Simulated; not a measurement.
C2H2F (SMILES C=[C]F), doublet, at a GFN2-xTB geometry.

Input for the program:
Input:
```yaml
crystal:
  periodic: [false, false, false]
  atoms:
    - {symbol: C, position_ang: [0.01269615, 0.41171885, -0.01137087]}
    - {symbol: C, position_ang: [1.19873388, -0.11100266, -0.02785296]}
    - {symbol: F, position_ang: [-1.19104254, -0.12604551, 0.03401395]}
    - {symbol: H, position_ang: [1.37985501, -1.18518672, -0.00369633]}
    - {symbol: H, position_ang: [2.07094770, 0.51529918, -0.06708620]}
basis:
  gaussian:
    orbitals: 6-31G
hamiltonian:
  xc: hf
correlation: {active_space: {window: {electrons: 3, orbitals: 5}}}
magnetization: {spin_polarized: false, initial_magnetization: 1}
```

Q: What does this run give for the total energy, SCF-reference <S^2>, number of basis functions?

A: 
| Item | Result |
|---|---|
| total energy | -176.2109 Eh |
| SCF-reference <S^2> | 0.750 |
| number of basis functions | 31 |
